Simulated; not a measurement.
## Nudged elastic band run: GeH5O

input.yaml

```yaml
crystal:
  periodic: [false, false, false]
  atoms:
    - { symbol: Ge, position_ang: [0.030493, -0.00668, -0.325587] }
    - { symbol: H, position_ang: [0.14541, 0.221718, 1.188235] }
    - { symbol: H, position_ang: [1.406816, -0.021171, -0.984315] }
    - { symbol: H, position_ang: [-0.863676, 1.079993, -0.939565] }
    - { symbol: O, position_ang: [-0.660127, -1.601931, -0.643148] }
    - { symbol: H, position_ang: [-1.529068, -1.769694, -0.31421] }
    - { symbol: H, position_ang: [0.079751, 0.008264, 5.139789] }
magnetization:
  spin_polarized: true
  initial_magnetization: 1
basis:
  gaussian: { orbitals: def2-SVP }
hamiltonian:
  xc: hf
neb:
  order_check: false
  images: 7
  f_tol: 0.03
  max_iterations: 60
  spring: { min: 2.0, max: 10.0 }
  final_atoms:
    - { symbol: Ge, position_ang: [-0.08882267, 0.40840011, -0.89148971] }
    - { symbol: H, position_ang: [-0.00376125, -0.60160521, 2.93262685] }
    - { symbol: H, position_ang: [1.4298896, 0.31762446, -1.08565862] }
    - { symbol: H, position_ang: [-0.84281967, 0.15293978, -2.21514496] }
    - { symbol: O, position_ang: [-0.48963188, -0.86461385, 0.27604273] }
    - { symbol: H, position_ang: [-1.40800236, -1.02234684, 0.43418841] }
    - { symbol: H, position_ang: [0.01274723, -0.47989945, 3.6706343] }
  initial_path:
    images:
      - { positions_ang: [[0.030493, -0.00668, -0.325587], [0.14541, 0.221718, 1.188235], [1.406816, -0.021171, -0.984315], [-0.863676, 1.079993, -0.939565], [-0.660127, -1.601931, -0.643148], [-1.529068, -1.769694, -0.31421], [0.079751, 0.008264, 5.139789]] }
      - { positions_ang: [[0.02218552, -0.00563763, -0.24490903], [0.1107011, 0.16846878, 1.34044268], [1.41915494, -0.01679978, -0.86989422], [-0.83205888, 1.12450002, -0.83546332], [-0.70444676, -1.5643546, -0.62709454], [-1.46863529, -1.80555361, -0.18598286], [0.06269836, 0.00987583, 4.5441003]] }
      - { positions_ang: [[0.01387804, -0.00459526, -0.16423107], [0.07599221, 0.11521955, 1.49265037], [1.43149387, -0.01242855, -0.75547344], [-0.80044175, 1.16900703, -0.73136165], [-0.74876652, -1.52677821, -0.61104109], [-1.40820258, -1.84141323, -0.05775572], [0.04564573, 0.01148765, 3.9484116]] }
      - { positions_ang: [[0.00557056, -0.00355289, -0.0835531], [0.04128331, 0.06197033, 1.64485805], [1.44383281, -0.00805733, -0.64105266], [-0.76882463, 1.21351405, -0.62725997], [-0.79308628, -1.48920181, -0.59498763], [-1.34776986, -1.87727284, 0.07047141], [0.02859309, 0.01309948, 3.3527229]] }
      - { positions_ang: [[-0.00273692, -0.00251051, -0.00287514], [0.00657441, 0.00872111, 1.79706574], [1.45617174, -0.0036861, -0.52663189], [-0.73720751, 1.25802107, -0.52315829], [-0.83740604, -1.45162541, -0.57893418], [-1.28733715, -1.91313245, 0.19869855], [0.01154046, 0.0147113, 2.7570342]] }
      - { positions_ang: [[-0.02425836, 0.10021714, -0.22502878], [0.0039905, -0.14386047, 2.08095602], [1.44960121, 0.07664154, -0.66638857], [-0.76361055, 0.98175075, -0.94615496], [-0.7504625, -1.30487252, -0.36518995], [-1.31750345, -1.69043605, 0.25757101], [0.01184215, -0.10894138, 2.98543423]] }
      - { positions_ang: [[-0.04577979, 0.2029448, -0.44718242], [0.00140658, -0.29644205, 2.3648463], [1.44303067, 0.15696918, -0.80614525], [-0.79001359, 0.70548043, -1.36915162], [-0.66351896, -1.15811963, -0.15144572], [-1.34766975, -1.46773965, 0.31644348], [0.01214384, -0.23259407, 3.21383425]] }
      - { positions_ang: [[-0.06730123, 0.30567245, -0.66933606], [-0.00117733, -0.44902363, 2.64873658], [1.43646014, 0.23729682, -0.94590194], [-0.81641663, 0.4292101, -1.79214829], [-0.57657542, -1.01136674, 0.0622985], [-1.37783605, -1.24504325, 0.37531594], [0.01244554, -0.35624676, 3.44223427]] }
      - { positions_ang: [[-0.08882267, 0.40840011, -0.89148971], [-0.00376125, -0.60160521, 2.93262685], [1.4298896, 0.31762446, -1.08565862], [-0.84281967, 0.15293978, -2.21514496], [-0.48963188, -0.86461385, 0.27604273], [-1.40800236, -1.02234684, 0.43418841], [0.01274723, -0.47989945, 3.6706343]] }
```

Command:

```bash
$ dft run input.yaml --threads 1 --pin off --max-ram 2048MiB --backend cpu --events-out ev --progress --plain --runs-dir out
```

Output, in part (warnings, iteration lines, the closing report on the highest movable image, with atoms numbered from 0):

```
NEB end point (image 0): max|allowed force component| = 6.490e-3 eV/Å (the criterion of neb.relax_end_points is 1.000e-2)
NEB end point (image 8): max|allowed force component| = 3.058e-2 eV/Å (the criterion of neb.relax_end_points is 1.000e-2)
NEB iter   1: max|band force component| = 1.065e1 eV/Å  barrier→ = 2.1459 eV  barrier← = 2.6696 eV  Δτ_max = 0.2000 Å  (353 SCF iters)
NEB iter   2: max|band force component| = 4.693e0 eV/Å  barrier→ = 0.3886 eV  barrier← = 0.9123 eV  Δτ_max = 0.2000 Å  (245 SCF iters)
NEB iter   3: max|band force component| = 2.238e0 eV/Å  barrier→ = 0.3909 eV  barrier← = 0.9146 eV  Δτ_max = 0.2000 Å  (251 SCF iters)
NEB iter   4: max|band force component| = 1.046e0 eV/Å  barrier→ = 0.5880 eV  barrier← = 1.1117 eV  Δτ_max = 0.2000 Å  (252 SCF iters)
NEB iter   5: max|band force component| = 5.161e-1 eV/Å  barrier→ = 0.5869 eV  barrier← = 1.1106 eV  Δτ_max = 0.2000 Å  (251 SCF iters)
NEB iter   6: max|band force component| = 4.436e-1 eV/Å  barrier→ = 0.5684 eV  barrier← = 1.0921 eV  CI = image 4  Δτ_max = 0.2000 Å  (254 SCF iters)
NEB iter   7: max|band force component| = 1.000e0 eV/Å  barrier→ = 0.5646 eV  barrier← = 1.0883 eV  CI = image 4  Δτ_max = 0.0982 Å  (253 SCF iters)
NEB iter   8: max|band force component| = 4.214e-1 eV/Å  barrier→ = 0.5597 eV  barrier← = 1.0834 eV  CI = image 4  Δτ_max = 0.1892 Å  (253 SCF iters)
NEB iter   9: max|band force component| = 7.356e-1 eV/Å  barrier→ = 0.5624 eV  barrier← = 1.0861 eV  CI = image 4  Δτ_max = 0.0983 Å  (254 SCF iters)
NEB iter  10: max|band force component| = 1.542e-1 eV/Å  barrier→ = 0.5589 eV  barrier← = 1.0826 eV  CI = image 4  Δτ_max = 0.0648 Å  (259 SCF iters)
NEB iter  11: max|band force component| = 2.178e-1 eV/Å  barrier→ = 0.5576 eV  barrier← = 1.0813 eV  CI = image 4  Δτ_max = 0.0320 Å  (243 SCF iters)
NEB iter  12: max|band force component| = 4.348e-2 eV/Å  barrier→ = 0.5576 eV  barrier← = 1.0812 eV  CI = image 4  Δτ_max = 0.0102 Å  (234 SCF iters)
NEB iter  13: max|band force component| = 2.354e-2 eV/Å  barrier→ = 0.5575 eV  barrier← = 1.0812 eV  CI = image 4  Δτ_max = 0.0000 Å  (508 SCF iters)
Total energy: -58578.47908339 eV, -2152.7194003954 hartree
Atom 0 at     0.023271    -0.031063     0.070833 Å, force     0.003737    -0.012092     0.006924 eV/Å
Atom 1 at     0.087319     0.065698     1.781998 Å, force    -0.000882     0.007257    -0.003845 eV/Å
Atom 2 at     1.431960     0.015488    -0.519728 Å, force     0.005294     0.001537    -0.003154 eV/Å
Atom 3 at    -0.858935     1.109917    -0.463048 Å, force    -0.002650     0.008116    -0.000337 eV/Å
Atom 4 at    -0.646727    -1.592308    -0.413326 Å, force    -0.023483     0.003963     0.009054 eV/Å
Atom 5 at    -1.548452    -1.762729    -0.188647 Å, force     0.017286    -0.007192    -0.010127 eV/Å
Atom 6 at     0.121164     0.105496     2.853118 Å, force     0.000698    -0.001590     0.001484 eV/Å
Dipole moment:    -0.207914     0.197841     0.031677 e Å
```

It converged. The order of the point at the top wasn't checked. Another band between the same ends, with other settings, climbed to 0.198 eV only, so this may not be the lowest route.

Final band (atoms are numbered from 1 in the order of the input):

```tsv
image	path coordinate (Å)	energy (kcal/mol)	Ge1–H2 (Å)	H2–H7 (Å)
0	0.00	0.0	1.54	3.96
1	1.20	0.4	1.53	2.64
2	1.90	2.9	1.53	1.89
3	2.28	7.9	1.56	1.45
4	2.55	12.9	1.72	1.07
5	2.84	3.6	2.07	0.79
6	3.52	-7.1	2.66	0.75
7	4.98	-11.3	3.41	0.75
8	6.43	-12.1	3.96	0.75
```

Run time: 70 s on 1 thread of Intel(R) Xeon(R) 6975P-C (Granite Rapids), on a shared host, peak memory 0.17 GiB.
